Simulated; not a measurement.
Results of a calculation; reference values are marked as such.
All-electron atom: Es39+ in [Kr] 4d10 4f14 (the NIST ground configuration).

Code: a radial shooting solver on a logarithmic mesh with Libxc functionals. Model: scalar-relativistic Kohn-Sham, BLYP, spin-polarised, spherical densities, finite nucleus; Fermi nuclear charge, rms radius 5.85 fm (estimated from 0.836 A^(1/3) + 0.57 fm).

Energy parts (eV):
| part | energy |
|---|---|
| total | -898305.70 |
| kinetic | 1095382.99 |
| electron-nucleus | -2223968.28 |
| Hartree | 243559.81 |
| exchange-correlation | -13280.22 |

Orbitals (lengths in bohr, moments of r in powers of bohr; <r^-3> diverges for s and p1/2; r(max) is where P^2 peaks):
orbital  occ.  eigenvalue (eV)      <r^2>    r(max)  <r^-3>      <r>
1s          2        -140374.7  0.0002113  0.007065       -  0.01220
2s          2        -28104.71   0.003122   0.04296       -  0.05113
2p          6        -22960.85   0.002913   0.03755   65420  0.04869
3s          2        -8226.637    0.01997    0.1221       -   0.1319
3p          6        -6820.024    0.02206    0.1267   16420   0.1378
3d         10        -5739.012    0.01845    0.1039    1700   0.1257
4s          2        -3098.325    0.08893    0.2695       -   0.2809
4p          6        -2632.419     0.1047    0.2908    4642   0.3039
4d         10        -2215.507     0.1108    0.2918   451.6   0.3110
4f         14        -1797.903     0.1006    0.2473   106.8   0.2960
5s          0        -1563.142     0.3091    0.5241       -   0.5265
5p          0        -1384.321     0.3655    0.5711    1630   0.5717

The highest occupied level is 4f at -1797.9 eV. The density falls to 0.001 e/bohr^3 at r = 0.99 bohr.

The calculation behind this took 0.32 s of wall time on one thread (processor not recorded).
